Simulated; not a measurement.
Species: Tl4+. Configuration: [Xe] 4f14 5d8.5 6d0.5 (fractional occupations, a model configuration). Calculated with a radial shooting solver on a logarithmic mesh with Libxc functionals: scalar-relativistic Kohn-Sham, MS2 meta-GGA, spin-polarised, spherical densities, finite nucleus; open shells are filled with parallel spins first (spin-orbit coupling, left out, can overturn this in heavy ions); meta-GGA in the generalised Kohn-Sham scheme; Fermi nuclear charge, rms radius 5.4759 fm.

Radial electron density D(r) = 4 pi r^2 rho(r):

r (bohr),D(r) (e/bohr),spin D(r)
0.001349,17.90,-0.000106
0.001571,22.06,-0.000130
0.001828,27.03,-0.000158
0.002146,33.22,-0.000192
0.002498,40.07,-0.000230
0.002908,47.88,-0.000272
0.003385,56.58,-0.000317
0.003973,66.52,-0.000366
0.004625,76.41,-0.000413
0.005384,86.28,-0.000457
0.006318,96.00,-0.000495
0.007355,103.9,-0.000522
0.008563,109.6,-0.000537
0.01005,112.7,-0.000539
0.0117,112.6,-0.000528
0.01362,109.8,-0.000499
0.01598,105.2,-0.000424
0.01861,101.3,-0.000233
0.02166,100.1,0.000265
0.02542,104.2,0.00156
0.02959,114.0,0.00430
0.03445,128.1,0.00980
0.04042,143.2,0.0206
0.04706,152.1,0.0378
0.05479,151.6,0.0636
0.06429,141.0,0.0998
0.07485,127.4,0.138
0.08713,119.5,0.171
0.1014,123.0,0.182
0.119,135.4,0.156
0.1386,143.1,0.0953
0.1613,135.4,0.0241
0.1893,111.4,-0.00822
0.2204,88.18,0.0486
0.2566,79.57,0.187
0.3011,86.86,0.338
0.3505,94.82,0.371
0.4081,89.78,0.244
0.4789,69.93,0.0418
0.5575,48.28,-0.0112
0.649,33.48,0.219
0.7616,26.55,0.735
0.8866,23.64,1.27
1.032,20.20,1.58
1.211,14.97,1.51
1.41,9.700,1.16
1.642,5.456,0.742
1.926,2.570,0.416
2.243,1.134,0.266
2.611,0.5165,0.228
3.039,0.2970,0.221
3.567,0.2004,0.187
4.152,0.1256,0.124
4.834,0.06172,0.0616
5.673,0.02075,0.0207
6.604,0.004997,0.00500
7.688,0.0007787,0.000779

D(r) has 4 maxima, at r = 0.0108, 0.0506, 0.140, 0.362 bohr, and minima at 0.0210, 0.0900, 0.257 bohr, inside which lie 1.88, 11.00, 30.11 electrons.

Timing: the run behind this needed 0.28 s of wall time on one thread (processor not recorded).
